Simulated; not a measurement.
Computed with an electronic-structure code on PBE0-D4/def2-TZVP structures; ΔE is electronic, products minus reactants. CCSD(T)/CBS adds triple-zeta CCSD(T) − MP2 to the extrapolated MP2 energy (def2 sets, frozen cores). This one scheme is used for every species. Functionals use def2-TZVPP. B3LYP here is the variant with VWN-RPA as its local correlation; programs differ in this. Each species was taken in one conformer, which may not be the lowest.

`COB(O)Cl` + `CC(C)[SiH](F)F` → `COB(O)C(C)C` + `F[SiH](F)Cl`  (redistribution)

Is it downhill or uphill in electronic energy at CCSD(T)/CBS, and by how much? (An estimate is asked.)

The calculation gave: Downhill: ΔE = -3.4 kcal/mol.

What do these levels give: r2SCAN-D4, PBE0-D4, PBE, B3LYP, HF/def2-TZVPP, MP2/def2-TZVPP, SCS-MP2/def2-TZVPP, CCSD/def2-TZVPP, CCSD(T)/def2-TZVPP, HF/def2-QZVPP, SCS-MP2/def2-QZVPP, CCSD/CBS(def2)? (An estimate is asked.)

The program gave: r2SCAN-D4 -2.6, PBE0-D4 -2.3, PBE -1.9, B3LYP -2.3, HF/def2-TZVPP -2.6, MP2/def2-TZVPP -3.0, SCS-MP2/def2-TZVPP -2.9, CCSD/def2-TZVPP -3.1, CCSD(T)/def2-TZVPP -3.1, HF/def2-QZVPP -2.9, SCS-MP2/def2-QZVPP -3.2, CCSD/CBS(def2) -3.5 kcal/mol.

Largest T1 diagnostic among the species: 0.012.

Wall times of runs on species here: PBE0-D4/def2-TZVP vibrational analysis (2 runs), 52 s to 2.5 min each. They ran on 2 threads (processor not recorded), plus one NVIDIA H100 GPU for one of the runs. Some shared GPUs; development build.
